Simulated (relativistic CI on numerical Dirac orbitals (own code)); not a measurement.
Sensitivity of the levels of Sg77+ to α and to the nuclear radius

These numbers are calculated, not measured: Dirac-Coulomb-Breit CI, orbitals from a KLI potential per configuration, derivatives by finite differences, unscaled Slater integrals, QED left out (own radial code, finite nucleus).

CI space (outside the closed core [Ar] 3d10): 4s, 4p, 4d, 4f, 5s, 5p, 5d, 5f. Levels of other configurations are missing.

With x = (α/α₀)² − 1 an excitation energy changes as ω = ω₀ + qx; K = 2q/ω₀ is the relative enhancement. Terms are leading LS components, so labels can repeat. The field-shift factor is F = δν/δ⟨r²⟩ for the transition from the lowest level.

Lowest level 4s ²S1/2.

| Level | ω₀ (cm⁻¹) | q (cm⁻¹) | K | F (GHz/fm²) |
| --- | --- | --- | --- | --- |
| 4p ²P°1/2 | 1577301 | 457600 | 0.58 | -51900 |
| 4p ²P°3/2 | 7303056 | 9.657e+06 | 2.64 | -63500 |
| 4d ²D3/2 | 9436450 | 9.87e+06 | 2.09 | -63400 |
| 4d ²D5/2 | 10517181 | 1.103e+07 | 2.1 | -63200 |
| 4f ²F°5/2 | 12688543 | 1.099e+07 | 1.73 | -62700 |
| 4f ²F°7/2 | 13030804 | 1.132e+07 | 1.74 | -62600 |
| 5s ²S1/2 | 22367126 | 5.902e+06 | 0.528 | -33000 |
| 5p ²P°1/2 | 23139171 | 6.089e+06 | 0.526 | -57200 |
| 5p ²P°3/2 | 25873900 | 1.04e+07 | 0.804 | -62800 |
| 5d ²D3/2 | 26909685 | 1.05e+07 | 0.78 | -62700 |
| 5d ²D5/2 | 27444032 | 1.107e+07 | 0.807 | -62600 |
| 5f ²F°5/2 | 28421686 | 1.105e+07 | 0.777 | -62400 |
| 5f ²F°7/2 | 28610432 | 1.123e+07 | 0.785 | -62400 |

At this charge energies of transitions that change n are usually good to better than 1 %, and those within a shell (Δn = 0) to a few per cent.
